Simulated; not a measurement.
Results of a calculation; reference values are marked as such.
Ionisation ladder of nobelium, from No to No21+. Each ion is in the ground configuration listed by NIST, and IE = E(next ion) - E(this ion). Level of theory: scalar-relativistic Kohn-Sham, r2SCAN, spin-polarised, spherical densities, finite nucleus; open shells are filled with parallel spins first (spin-orbit coupling, left out, can overturn this in heavy ions); meta-GGA in the generalised Kohn-Sham scheme; Fermi nuclear charge, rms radius 5.9 fm (estimated from 0.836 A^(1/3) + 0.57 fm) (a radial shooting solver on a logarithmic mesh with Libxc functionals).

species  configuration  IE, Delta-SCF (eV)  -e(HOMO) (eV)     HOMO  IE, NIST (eV)       kind  error (eV)
No       [Rn] 5f14 7s2               6.436          4.212       7s          6.626       exp.      -0.190
No+      [Rn] 5f14 7s1              12.777         10.226    7s up          12.93     theory      -0.153
No2+         [Rn] 5f14              28.588         20.958       5f           25.8  semi-emp.      +2.788
No3+         [Rn] 5f13              44.762         36.387  5f down           41.5  semi-emp.      +3.262
No4+         [Rn] 5f12              62.229         53.249  5f down             60     theory      +2.229
No5+         [Rn] 5f11              80.794         71.294  5f down             74     theory      +6.794
No6+         [Rn] 5f10              100.32         90.364  5f down             97     theory        +3.3
No7+          [Rn] 5f9              120.72         110.35  5f down            119     theory        +1.7
No8+          [Rn] 5f8              141.90         131.16  5f down            140     theory        +1.9
No9+          [Rn] 5f7              172.04         154.87  6p down            170     theory        +2.0
No10+         [Rn] 5f6              195.35         174.28  6p down            187     theory        +8.4
No11+         [Rn] 5f5              219.33         194.24  6p down            216     theory        +3.3
No12+         [Rn] 5f4              168.97         214.72  6p down            246     theory       -77.0
No13+     [Hg] 5f7 6p2              237.85         229.43    6p up            267     theory       -29.2
No14+     [Hg] 5f7 6p1              255.07         246.66    6p up            285     theory       -29.9
No15+         [Hg] 5f7              294.26         281.37    5f up            312     theory       -17.7
No16+         [Hg] 5f6              320.53         307.35    5f up            341     theory       -20.5
No17+         [Hg] 5f5              347.38         333.93    5f up            367     theory       -19.6
No18+         [Hg] 5f4              374.76         361.06    5f up            394     theory       -19.2
No19+         [Hg] 5f3              402.66         388.72    5f up            422     theory       -19.3
No20+         [Hg] 5f2              431.05         416.88    5f up            448     theory       -16.9
No21+         [Hg] 5f1              459.88         445.50    5f up            475     theory       -15.1

Reference values: NIST Atomic Spectra Database (exp. = measured, semi-emp. = semi-empirical, theory = theoretical value adopted there). The ionisation energy per charge of the ion left behind rises most, in proportion, at No2+ ([Rn] 5f14), from 6.388 to 9.529 eV. Against the entries that are not theoretical the mean signed error is +5.3 % and the largest +10.8 %. Open shells are spherical and high-spin; term and fine-structure splittings are not resolved. Spin-orbit splitting is averaged out at the scalar-relativistic level. Where the value falls from one ion to the next, the NIST configurations are not the lowest of this model.

Cost: 23 timed runs behind this took 0.27 to 3.8 s of wall time each (median 0.3 s), on one thread (processor not recorded).
